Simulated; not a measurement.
Species: the einsteinium ion Es53+. Configuration: [Kr] 4d10 (the NIST ground configuration).

Calculated with a radial shooting solver on a logarithmic mesh with Libxc functionals: Dirac Kohn-Sham, BLYP, spin-unpolarised, spherical densities, finite nucleus; Fermi nuclear charge, rms radius 5.85 fm (estimated from 0.836 A^(1/3) + 0.57 fm).

Energy parts (hartree):
total: -31981.0110
kinetic: 41392.2025
electron-nucleus: -79594.1217
Hartree: 6660.1133
exchange-correlation: -439.2052

Orbitals (lengths in bohr, moments of r in powers of bohr; r(max) is where P^2 peaks):
orbital  occ.  eigenvalue (hartree)      <r>  <1/r>    r(max)  small-component weight
1s1/2       2             -5191.975  0.01220  140.6  0.007067                1.51e-01
2s1/2       2             -1077.363  0.05031  36.18   0.04325                3.62e-02
2p1/2       2             -1046.267  0.04024  36.24   0.03013                3.65e-02
2p3/2       4             -842.2992  0.05147  24.83   0.04002                2.98e-02
3s1/2       2             -349.8612   0.1306  13.15    0.1223                1.28e-02
3p1/2       2             -335.5921   0.1220  13.07    0.1126                1.27e-02
3p3/2       4             -286.8773   0.1414  10.05    0.1317                1.08e-02
3d3/2       4             -264.7023   0.1214  9.925    0.1007                1.06e-02
3d5/2       6             -255.2419   0.1270  9.369    0.1056                1.02e-02
4s1/2       2             -154.6660   0.2679  6.045    0.2629                5.42e-03
4p1/2       2             -148.1601   0.2630  5.963    0.2572                5.34e-03
4p3/2       4             -132.6523   0.2932  4.922    0.2887                4.69e-03
4d3/2       4             -122.6555   0.2810  4.792    0.2723                4.50e-03
4d5/2       6             -119.6561   0.2891  4.596    0.2805                4.35e-03

The highest occupied level is 4d5/2 at -3256.0 eV. The density falls to 0.001 e/bohr^3 at r = 0.83 bohr. For comparison, the ionisation energy in NIST's Atomic Spectra Database is 3294 eV (theoretical). In exact Kohn-Sham theory the highest level is minus the ionisation energy, but local and semilocal functionals leave it too shallow, through self-interaction and a potential that decays too fast; potentials with the right tail come closer.

Time and hardware: the calculation behind this took 0.09 s of wall time on one thread (processor not recorded).
